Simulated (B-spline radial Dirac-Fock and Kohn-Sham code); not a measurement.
Es⁵⁸⁺: scattering cross sections and density moments

System: Es⁵⁸⁺, configuration [Kr] 4d5.

Calculated with a radial B-spline solver, using Dirac-Fock densities.

| Item | Value |
| --- | --- |
| Sum of ⟨r⟩ | 6.307 bohr |
| Sum of ⟨r²⟩ | 1.499 bohr² |
| Sum of ⟨1/r⟩ | 783.00 per bohr |
| Langevin diamagnetic susceptibility | -1.19 × 10⁻⁶ cm³/mol |
| Lamb shielding (α²/3)Σ⟨1/r⟩ | 13900 ppm |

Coherent scattering is the Thomson cross section weighted by f₀², without anomalous dispersion; incoherent scattering is Klein-Nishina weighted by S. The Lamb formula is the non-relativistic shielding expression. Electron correlation is left out. A dash stands where the photon energy is too low for the impulse approximation behind that column.

```
hν (keV)  coherent (b)  incoherent (b)  incoherent per electron (b)
       1          1116               –                            –
       2          1110               –                            –
      10         950.4               –                            –
 17.4793         727.2               –                            –
      30         451.6           7.165                        0.175
      50         249.6           10.33                        0.252
     200         29.16           13.63                        0.333
    1000         1.544           8.405                        0.205
```

Incoherent scattering overtakes coherent scattering between 200 and 1000 keV.
